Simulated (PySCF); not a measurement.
**Stretching SiAt**

Set-up: Si def2-SVPD, At def2-SVPD with ECP60; scalar-relativistic core potentials (PySCF 2.14). Energies in eV from Si + At in their ground configurations at the same level. State: ²Π (doublet), unpaired electrons π ↑.

| R (Å) | UHF-CCSD(T) | PBE0 | PBE | UHF-CCSD |
| --- | --- | --- | --- | --- |
| 2.207 |  | -2.039 | -2.164 |  |
| 2.309 | -2.061 | -2.587 | -2.734 | -1.942 |
| 2.412 | -2.395 | -2.881 | -3.049 | -2.273 |
| 2.489 | -2.522 | -2.981 | -3.165 | -2.398 |
| 2.566 | -2.571 | -3.005 | -3.205 | -2.446 |
| 2.643 | -2.562 | -2.973 | -3.187 | -2.435 |
| 2.746 | -2.484 | -2.866 | -3.100 | -2.355 |
| 2.874 | -2.319 | -2.666 | -2.923 | -2.185 |
| 3.028 | -2.063 | -2.373 | -2.656 | -1.926 |
| 3.233 |  | -1.952 | -2.270 |  |

Problem. Put a parabola through the three lowest points of the UHF-CCSD(T) curve and estimate Re, k and ωe (reduced mass 24.69 u; 1 eV/Å² = 0.16022 mdyn/Å; ωe = 1302.8·√(k/μ) cm⁻¹).

Solution. Through R = 2.489, 2.566, 2.643 Å the second-order coefficient is 4.89 eV/Å², so Re ≈ 2.593 Å, k ≈ 1.57 mdyn/Å and ωe ≈ 328 cm⁻¹. A polynomial fit of higher order to the unrounded UHF-CCSD(T) energies gives Re = 2.590 Å, k = 1.43 mdyn/Å, ωe = 314 cm⁻¹; anharmonicity and rounding make the difference.

The higher-order fit for each curve: UHF-CCSD(T): Re = 2.590 Å, ωe = 314 cm⁻¹, De = 2.57 eV; PBE0: Re = 2.557 Å, ωe = 329 cm⁻¹, De = 3.01 eV; PBE: Re = 2.578 Å, ωe = 318 cm⁻¹, De = 3.21 eV; UHF-CCSD: Re = 2.587 Å, ωe = 316 cm⁻¹, De = 2.45 eV.

Correlated steps freeze 9 core orbitals. Correlated levels converge slowly with the basis: in double zeta they bind strong bonds too weakly, by up to about 1 eV, and carry superposition errors of some tenths. These are scalar-relativistic numbers at best; spin–orbit coupling would shift them, the dissociation energy most. The state was picked by a PBE0 search and need not be the measured ground state.
